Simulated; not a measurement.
Values are calculated unless marked as measured or tabulated.
All-electron atom: S in [Ne] 3s2 3p4.

Level of theory: scalar-relativistic Kohn-Sham, MS2 meta-GGA, spin-unpolarised, spherical densities, finite nucleus; meta-GGA in the generalised Kohn-Sham scheme; Fermi nuclear charge, rms radius 3.2611 fm (a radial shooting solver on a logarithmic mesh with Libxc functionals).

Energy parts (hartree):
total: -399.20674
kinetic: 400.71358
electron-nucleus: -951.56377
Hartree: 177.28639
exchange-correlation: -25.64295

Orbitals (lengths in bohr, moments of r in powers of bohr; <r^-3> diverges for s and p1/2):
| orbital | occ. | eigenvalue (hartree) | <r^4> | <r^-3> |
|---|---|---|---|---|
| 1s | 2 | -88.74450 | 0.0004110 | - |
| 2s | 2 | -7.94489 | 0.1313 | - |
| 2p | 6 | -5.80334 | 0.1286 | 81.04 |
| 3s | 2 | -0.66535 | 19.05 | - |
| 3p | 4 | -0.26240 | 50.32 | 5.256 |

The highest occupied level is 3p at -7.140 eV. For comparison, the ionisation energy in NIST's Atomic Spectra Database is 10.360 eV (measured). In exact Kohn-Sham theory the highest level is minus the ionisation energy, but local and semilocal functionals leave it too shallow, through self-interaction and a potential that decays too fast; potentials with the right tail come closer. The electron density at the nucleus is 2955 e/bohr^3 (large components only).

Beside tabulated values, note that spin-unpolarised runs miss the spin-polarisation part of the exchange energy of open shells.

The calculation behind this needed 0.05 s of wall time on one thread (processor not recorded).
